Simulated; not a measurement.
The numbers below are computed, except where a source is named.
Problem. Valence configurations of Db (all share [Rn]). Level of theory: scalar-relativistic Kohn-Sham, r2SCAN, spin-polarised, spherical densities, finite nucleus; open shells are filled with parallel spins first (spin-orbit coupling, left out, can overturn this in heavy ions); meta-GGA in the generalised Kohn-Sham scheme; Fermi nuclear charge, rms radius 5.96 fm (estimated from 0.836 A^(1/3) + 0.57 fm) (a radial shooting solver on a logarithmic mesh with Libxc functionals). Order these by energy: 5f14 6d2 7s2 7p1; 5f14 6d3 7s1.5 7p0.5; 5f14 6d3 7p2; 5f14 6d3 7s1 7p1; 5f13 6d3 7p3; 5f13 6d3 7s2 7p1; 5f14 6d2.5 7s2 7p0.5; 5f14 6d3.5 7s1.5; 5f14 6d3 7s2; 5f13 6d2 7p4.

Solution. From the lowest, in eV above it: 5f14 6d3 7s2 0.000; 5f14 6d3.5 7s1.5 0.749; 5f14 6d2.5 7s2 7p0.5 1.322; 5f14 6d3 7s1.5 7p0.5 1.974; 5f14 6d2 7s2 7p1 2.837; 5f14 6d3 7s1 7p1 3.434; 5f14 6d3 7p2 9.771; 5f13 6d3 7s2 7p1 25.824; 5f13 6d3 7p3 37.074; 5f13 6d2 7p4 45.603. NIST lists [Rn] 5f14 6d3 7s2 as the ground configuration; this level of theory agrees among the configurations tried. The energies are those of spherical high-spin densities, not of single terms.

Run times: 10 timed runs behind this needed 0.33 to 0.37 s of wall time each (median 0.35 s), on one thread (processor not recorded).
